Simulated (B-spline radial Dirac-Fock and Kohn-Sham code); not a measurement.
# Scattering functions of Fm⁶⁵⁺

System: Fm⁶⁵⁺, configuration [Ar] 3d10 4s2 4p5.

Model: Dirac-Fock densities. Program: a radial B-spline solver. f₀ is the Fourier transform of the spherical electron density, S the Waller-Hartree incoherent function, and s = sin θ/λ.

```
s (Å⁻¹)      f₀       S
      0  35.000   0.000
   0.05  34.983   0.017
    0.1  34.933   0.068
   0.15  34.850   0.152
    0.2  34.734   0.269
   0.25  34.586   0.417
    0.3  34.407   0.595
   0.35  34.197   0.802
    0.4  33.958   1.035
   0.45  33.691   1.292
    0.5  33.397   1.572
    0.6  32.735   2.189
    0.7  31.983   2.868
    0.8  31.157   3.591
    0.9  30.271   4.343
      1  29.337   5.109
    1.1  28.372   5.879
    1.2  27.388   6.644
    1.4  25.411   8.137
    1.6  23.491   9.559
    1.8  21.684  10.897
      2  20.023  12.145
    2.5  16.549  14.864
      3  13.872  17.080
    3.5  11.717  18.967
      4   9.926  20.650
      5   7.306  23.543
      6   5.819  25.842
```

f₀ starts at the number of electrons, 35, and has fallen to half at s ≈ 2.36 Å⁻¹. The sum of ⟨r²⟩ over the electrons is 0.9087 bohr².

Values without a named source are computed, but for edge energies of neutral atoms, which are taken from tables.
